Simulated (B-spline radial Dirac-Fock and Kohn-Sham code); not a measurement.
6d3/2 photoionisation of Ds⁵⁺ near threshold

System: darmstadtium as Ds⁵⁺, configuration [Rn] 5f14 6d5 (predicted ground configuration). The computed 6d3/2 threshold is 68.27 eV; without correlation, outer thresholds are uncertain by 1 to 2 eV. With an open shell the threshold is an average over the terms of the final ion.

The computed values come from a radial B-spline solver: the independent-particle Dirac-Slater model, thresholds from Dirac-Fock. Interchannel coupling and autoionising resonances are not included, so magnitudes near threshold are approximate.

| kinetic energy (eV) | σ (Mb) | β |
| --- | --- | --- |
| 1.5 | 1.51 | 0.54 |
| 1.9 | 1.48 | 0.56 |
| 2.3 | 1.45 | 0.59 |
| 2.9 | 1.40 | 0.62 |
| 3.7 | 1.36 | 0.65 |
| 4.6 | 1.30 | 0.69 |
| 5.7 | 1.23 | 0.73 |
| 7.2 | 1.15 | 0.78 |
| 9.0 | 1.06 | 0.83 |
| 11.2 | 0.946 | 0.90 |
| 14.0 | 0.825 | 0.96 |
| 17.5 | 0.716 | 1.04 |
| 21.9 | 0.617 | 1.13 |
| 27.4 | 0.498 | 1.23 |
| 34.2 | 0.393 | 1.34 |
| 42.8 | 0.293 | 1.46 |
| 53.5 | 0.207 | 1.58 |
| 66.9 | 0.139 | 1.70 |
| 83.7 | 0.0880 | 1.78 |
| 104.7 | 0.0527 | 1.77 |
| 130.9 | 0.0314 | 1.53 |
| 163.6 | 0.0197 | 0.96 |
| 204.6 | 0.0139 | 0.16 |
| 255.8 | 0.0114 | -0.52 |
| 319.9 | 0.0104 | -0.82 |
| 400.0 | 0.00998 | -0.73 |

The cross section shows no minimum in this range. It is largest at the lowest energy, 1.51 Mb. β ranges from -0.82 (at 319.9 eV) to 1.78.

Run: 9.7 s of CPU time on 1 thread of Neoverse-V1 (shared host), peak memory 0.48 GiB.
